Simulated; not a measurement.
Species: Es I. Configuration: [Rn] 5f11 7s1 6d1 (not the ground configuration).

Method: Dirac Kohn-Sham, LDA (Slater exchange, Perdew-Wang correlation), spin-unpolarised, spherical densities, finite nucleus; open shells fill j = l - 1/2 first; Fermi nuclear charge, rms radius 5.85 fm (estimated from 0.836 A^(1/3) + 0.57 fm); computed with a radial shooting solver on a logarithmic mesh with Libxc functionals.

Energy parts (Ry):
part                        energy
total                  -67906.1706
kinetic                 86748.9983
electron-nucleus      -178674.7772
Hartree                 25086.4516
exchange-correlation    -1066.8433

Orbitals (lengths in bohr, moments of r in powers of bohr; r(90%) holds 90 % of the orbital's charge):
orbital,occ.,eigenvalue (Ry),r(90%)
1s1/2,2,-10178.63,0.0228
2s1/2,2,-1956.136,0.0802
2p1/2,2,-1894.485,0.0689
2p3/2,4,-1487.068,0.0838
3s1/2,2,-504.9775,0.195
3p1/2,2,-476.0635,0.187
3p3/2,4,-380.4099,0.214
3d3/2,4,-334.5090,0.191
3d5/2,6,-315.9697,0.198
4s1/2,2,-133.7904,0.407
4p1/2,2,-120.3261,0.408
4p3/2,4,-94.46074,0.461
4d3/2,4,-73.06359,0.464
4d5/2,6,-68.44405,0.479
4f5/2,6,-40.22011,0.473
4f7/2,8,-38.94503,0.480
5s1/2,2,-30.55406,0.816
5p1/2,2,-25.00197,0.847
5p3/2,4,-18.32228,0.963
5d3/2,4,-10.16991,1.08
5d5/2,6,-9.18009,1.12
6s1/2,2,-4.21333,1.83
6p1/2,2,-2.57387,2.08
6p3/2,4,-1.56427,2.53
5f5/2,6,-0.37171,1.86
7s1/2,1,-0.30540,5.83
5f7/2,5,-0.24123,1.98
6d3/2,1,-0.07314,6.63
6d5/2,0,-0.04670,7.87

The highest occupied level is 6d3/2 at -0.995 eV. The electron density at the nucleus is 1.115e+07 e/bohr^3.

Time and hardware: the run behind this took 0.19 s on one thread (processor not recorded).
